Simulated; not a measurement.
**Question.** Predict a relaxed structure of W(C6H5Cl)(CO)3 (C₉H₅ClO₃W), charge 0, singlet, at r2SCAN-D4/def2-SVP.

**Answer.** 
```
atom   x (Å)   y (Å)   z (Å)
  W1  -0.685  -0.093   0.211
  C2   1.298  -1.118  -0.571
 Cl3   1.587  -2.798  -0.888
  C4   1.599  -0.596   0.718
  C5   1.357   0.787   0.959
  C6   0.922   1.652  -0.082
  C7   0.603   1.092  -1.350
  C8   0.833  -0.286  -1.628
  H9   1.973  -1.256   1.502
 H10   1.549   1.192   1.956
 H11   0.761   2.714   0.111
 H12   0.212   1.734  -2.143
 H13   0.629  -0.712  -2.611
 C14  -1.563  -1.879   0.249
 O15  -2.013  -2.947   0.246
 C16  -2.348   0.635  -0.598
 O17  -3.286   1.093  -1.107
 C18  -1.501   0.273   1.987
 O19  -1.927   0.510   3.040
```
Point group Cs (tolerance 0.1 Å). The metal has 9 neighbours: C 2.37 Å, C 2.39 Å, C 2.35 Å, C 2.39 Å, C 2.35 Å, C 2.39 Å, C 1.99 Å, C 1.99 Å, C 1.99 Å. This is one stationary point.

In the def2 sets W takes a core potential; there is no spin–orbit coupling.

Timing: the r2SCAN-D4/def2-SVP relaxation behind this (19 atoms in its input) took 75 s of wall time on one NVIDIA H100 GPU, with 2 threads of AMD EPYC 7R13. The host and GPU were shared with other jobs. The program was a development build.
